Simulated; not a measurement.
Consider the formal exchange of groups at the Al–S bond: `C=C[SiH2][S][AlH2]` + `CB(F)[SiH3]` → `CB(F)[SiH2][AlH2]` + `C=C[SiH2]S`.

Computed with an electronic-structure code on PBE0-D4/def2-TZVP structures; ΔE is electronic, products minus reactants. CCSD(T)/CBS is the MP2 limit (def2-TZVPP, def2-QZVPP) plus CCSD(T) − MP2 in def2-TZVPP, frozen cores. Functionals use def2-TZVPP. Each species was taken in one conformer, which may not be the lowest.

| level | ΔE (kJ/mol) |
| --- | --- |
| PBE0-D4 | 104.6 |
| SCS-MP2/def2-TZVPP | 119.8 |

Q: What does CCSD(T)/CBS give? (Estimate.)

A: The calculation gave: +114.5 kJ/mol. The listed levels differ from it by -9.9, 5.3 kJ/mol.

Largest T1 diagnostic among the species: 0.014.

The D4 term adds +6.8 kJ/mol with B3LYP and +3.5 kJ/mol with PBE0; it sums over pairs of atoms, weighted by their polarisabilities, and B3LYP, whose exchange is more repulsive, gets the larger term. From PBE to PBE0 (25 % exact exchange), in def2-TZVPP and without D4, ΔE moves by +6.1 kJ/mol.

B3LYP here is the variant with VWN-RPA as its local correlation; programs differ in this.

CCSD(T)/CBS has its own doubt, a few kJ/mol and more with outer-core shells, so smaller differences from it don't rank the levels.

Wall-clock times of runs on species here (10 to 12 atoms): PBE0-D4/def2-TZVPP single point (4 runs), 2.8 to 4.7 s each on 2 to 4 threads; PBE0-D4/def2-TZVP vibrational analysis (2 runs), 2.4 to 3.6 min each on 2 threads. They ran on Arm Neoverse V1 or Arm Neoverse V2 (where recorded). Some hosts were shared, so the times are rough. The program was a development build.
